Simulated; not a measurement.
Reactions of CAlF₂N, SMILES `N#[C][Al]([F])[F]`.

Computed with an electronic-structure code on PBE0-D4/def2-TZVP structures; ΔE is electronic, products minus reactants. CCSD(T)/CBS adds triple-zeta CCSD(T) − MP2 to the extrapolated MP2 energy (def2 sets, frozen cores). This one scheme is used for every species. Functionals use def2-TZVPP. def2 core potentials past Kr. For Br, Ga, Ge, I, In outer-core shells are correlated without core-valence functions, which leaves a few kJ/mol of doubt a bond. Scalar relativity is left out up to krypton. Each species was taken in one conformer, which may not be the lowest. Close contacts that the SMILES don't draw, and that count in the energies: H···Al 1.92 Å in `B[S][Al]([F])[F]`.

```tsv
reaction	B97M-V (eV)	CCSD(T)/CBS(def2) (eV)
`N#[C][Al]([F])[F]` + `C[SiH](F)F` → `[F][AlH][F]` + `C[Si](F)(F)C#N`	0.07	0.18
`N#[C][Al]([F])[F]` + `O=CO` → `N#COC=O` + `[F][AlH][F]`	1.69	1.89
`N#[C][Al]([F])[F]` + `[OH][Ga]([F])[F]` → `[OH][Al]([F])[F]` + `N#[C][Ga]([F])[F]`	-0.48	-0.52
`N#[C][Al]([F])[F]` + `[AlH2][Br]` → `[F][Al]([F])[Br]` + `N#[C][AlH2]`	0.02	0.02
`N#[C][Al]([F])[F]` + HBr → `[F][Al]([F])[Br]` + `C#N`	-0.92	-0.99
`N#[C][Al]([F])[F]` + `N=C=O` → `O=C=[N][Al]([F])[F]` + `C#N`	-0.78	-0.81
`N#[C][Al]([F])[F]` + `[InH3]` → `N#[C][InH2]` + `[F][AlH][F]`	0.09	-0.01
`N#[C][Al]([F])[F]` + HI → `[F][Al]([F])[I]` + `C#N`	-0.78	-0.91
`N#[C][Al]([F])[F]` + `B[S][GeH3]` → `B[S][Al]([F])[F]` + `N#[C][GeH3]`	-0.34	-0.36
```

Largest T1 diagnostic: 0.018, for `N=C=O`.

Wall times of runs on species here (2 to 9 atoms): PBE0-D4/def2-TZVPP single point (23 runs), 0.3 to 3.9 s each on 2 to 4 threads; PBE0-D4/def2-TZVP vibrational analysis (23 runs), 3.5 s to 2.5 min each on 2 to 4 threads, plus one NVIDIA H100 GPU for one of the runs. They ran on various AMD EPYC, Arm Neoverse and Intel Xeon processors (where recorded). Some hosts and some GPUs were shared with other jobs. The program was a development build.
